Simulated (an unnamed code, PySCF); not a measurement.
Energy difference R1 + R2 → P1 + P2, each structure at its B3LYP-D3(BJ)/def2-TZVP stationary point, reached from a drawn start (curvature not checked).
R1: C3H9Ga (SMILES [CH3][Ga]([CH3])[CH3]), charge 0, multiplicity 1.
R2: NH3 (SMILES N), charge 0, multiplicity 1.
P1: C2H8GaN (SMILES [CH3][Ga]([CH3])[NH2]), charge 0, multiplicity 1.
P2, CH4 (SMILES C) (charge 0, multiplicity 1):
```xyz
5

C      0.00000     0.00000     0.00000
H     -0.71147    -0.28399    -0.77427
H      0.11589     1.08299     0.00702
H     -0.36734    -0.33213     0.97010
H      0.96292    -0.46687    -0.20285
```

P less R. No zero-point or thermal terms; no spin–orbit coupling.

Correlated levels freeze the cores. In cc and def2 sets filled d and f shells under p-block atoms count as core.

The values were computed with the unnamed code; PySCF for the D3/D4 terms. No computed number here is a measurement.

Total energies in hartree:

```tsv
structure	PBE/def2-TZVPP	B3LYP-D3(BJ)/def2-TZVPP	CCSD(T)/cc-pVTZ
R1	-2044.169642	-2044.719410	-2042.871828
R2	-56.510612	-56.589835	-56.473045
P1	-2060.241493	-2060.795307	-2058.935673
P2	-40.464282	-40.541031	-40.438100
```

### Question
Work out the reaction energy at each level in kcal/mol (1 hartree = 627.50947 kcal/mol), and say how far PBE/def2-TZVPP lies from CCSD(T)/cc-pVTZ.

### Answer
- PBE/def2-TZVPP: (-2060.241493) + (-40.464282) − (-2044.169642) − (-56.510612) = -0.025521 hartree = -16.01 kcal/mol
- B3LYP-D3(BJ)/def2-TZVPP: (-2060.795307) + (-40.541031) − (-2044.719410) − (-56.589835) = -0.027093 hartree = -17.00 kcal/mol
- CCSD(T)/cc-pVTZ: (-2058.935673) + (-40.438100) − (-2042.871828) − (-56.473045) = -0.028900 hartree = -18.14 kcal/mol
PBE/def2-TZVPP less CCSD(T)/cc-pVTZ: 2.13 kcal/mol. CCSD(T)/cc-pVTZ is the level counted from, the highest shown, and no exact or measured value.
